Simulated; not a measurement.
Geometry (Å), basis def2-TZVP:
```xyz
2

Au     0.05625    -0.03774    -1.27123
Au    -0.07557     0.03648     1.22044
```

Output of a run of the program:

```
WARN dft: RAYON_NUM_THREADS=1 ignored (pool sized by the plan → 1); use --threads N
Functional definition: B3LYP
integrals: 0.03 GiB planned
814 factors; integrals over basis functions are off by at most 4.1e-4 eV
mean field: 0.26 GiB planned
mean field evaluation 1: about -7388.5922 eV, gradient 3.2e1 eV
mean field evaluation 2: about -7385.6247 eV, gradient 5.4e1 eV
mean field evaluation 4: about -7390.3328 eV, gradient 1.6e-1 eV
mean field evaluation 8: about -7390.3817 eV, gradient 7.4e-3 eV
mean field -7390.38165198 eV, -271.5915163298 hartree, gradient 1.1e-5 eV, S^2 0.000000; 0 other end points of the search recorded, 0 dependent functions left out
the calculation of the forces begins
reference -7390.38184129 eV, -271.5915232867 hartree; 19, 19 occupied and 61, 61 virtual orbitals, 814 factors
relax step   1: F+E_penalty+E_count = -7390.47621473 eV  Δ(F+E_penalty+E_count) = +0.000e0 eV  max|allowed force component| = 6.619e-1 eV/Å  Δτ_max = 0.0000 Å  (27 SCF iters, accepted)
these checks for a lower state are left out or cut short: starts, cluster_reference, orbital_swaps, neighbouring_geometries, increment
integrals: 0.03 GiB planned
814 factors; integrals over basis functions are off by at most 4.3e-4 eV
mean field: 0.26 GiB planned
mean field evaluation 16: about -7390.3326 eV, gradient 1.7e1 eV
mean field -7390.39272892 eV, -271.5919233997 hartree, gradient 1.1e-5 eV, S^2 0.000000; 0 other end points of the search recorded, 0 dependent functions left out
the calculation of the forces begins
reference -7390.39291936 eV, -271.5919303983 hartree; 19, 19 occupied and 61, 61 virtual orbitals, 814 factors
relax step   2: F+E_penalty+E_count = -7390.48689201 eV  Δ(F+E_penalty+E_count) = -1.068e-2 eV  max|allowed force component| = 3.643e-1 eV/Å  Δτ_max = 0.0485 Å  (31 SCF iters, accepted)
these checks for a lower state are left out or cut short: starts, cluster_reference, orbital_swaps, neighbouring_geometries, increment
integrals: 0.03 GiB planned
814 factors; integrals over basis functions are off by at most 4.2e-4 eV
mean field: 0.26 GiB planned
mean field -7390.39991939 eV, -271.5921876445 hartree, gradient 1.3e-5 eV, S^2 0.000000; 0 other end points of the search recorded, 0 dependent functions left out
the calculation of the forces begins
reference -7390.40010944 eV, -271.5921946286 hartree; 19, 19 occupied and 61, 61 virtual orbitals, 814 factors
relax step   3: F+E_penalty+E_count = -7390.49423097 eV  Δ(F+E_penalty+E_count) = -7.339e-3 eV  max|allowed force component| = 5.250e-2 eV/Å  Δτ_max = 0.0172 Å  (31 SCF iters, accepted)
these checks for a lower state are left out or cut short: starts, cluster_reference, orbital_swaps, neighbouring_geometries, increment
integrals: 0.03 GiB planned
814 factors; integrals over basis functions are off by at most 4.2e-4 eV
mean field: 0.26 GiB planned
mean field evaluation 32: about -7390.3557 eV, gradient 9.2e-1 eV
mean field -7390.40003693 eV, -271.5921919643 hartree, gradient 2.0e-5 eV, S^2 0.000000; 0 other end points of the search recorded, 0 dependent functions left out
the calculation of the forces begins
reference -7390.40022692 eV, -271.5921989462 hartree; 19, 19 occupied and 61, 61 virtual orbitals, 814 factors
relax step   4: F+E_penalty+E_count = -7390.49437028 eV  Δ(F+E_penalty+E_count) = -1.393e-4 eV  max|allowed force component| = 9.433e-4 eV/Å  Δτ_max = 0.0026 Å  (32 SCF iters, accepted)
integrals: 0.03 GiB planned
814 factors; integrals over basis functions are off by at most 4.2e-4 eV
mean field: 0.26 GiB planned
mean field -7390.40003693 eV, -271.5921919643 hartree, gradient 2.0e-5 eV, S^2 0.000000; 1 other end points of the search recorded, 0 dependent functions left out
the calculation of the forces begins
reference -7390.40022692 eV, -271.5921989462 hartree; 19, 19 occupied and 61, 61 virtual orbitals, 814 factors
Total energy: -7390.49456027 eV, -271.5956656327 hartree
Atom 0 at     0.057763    -0.038598    -1.299876 Å, force    -0.000050     0.000028     0.000943 eV/Å
Atom 1 at    -0.077086     0.037329     1.249082 Å, force     0.000050    -0.000028    -0.000943 eV/Å
Dipole moment:     0.000000    -0.000000    -0.000000 e Å
```

Task: Write an input that produces this run.

Result: One answer among several that fit: 
Input:
```yaml
crystal:
  periodic: [false, false, false]
  atoms:
    - {symbol: Au, position_ang: [0.05624753, -0.03774447, -1.27123343]}
    - {symbol: Au, position_ang: [-0.07557027, 0.03647630, 1.22043951]}
basis:
  gaussian:
    orbitals: def2-TZVP
hamiltonian:
  xc: b3lyp
  dispersion: d3bj
relax: {f_tol: 0.002, max_steps: 150}
```
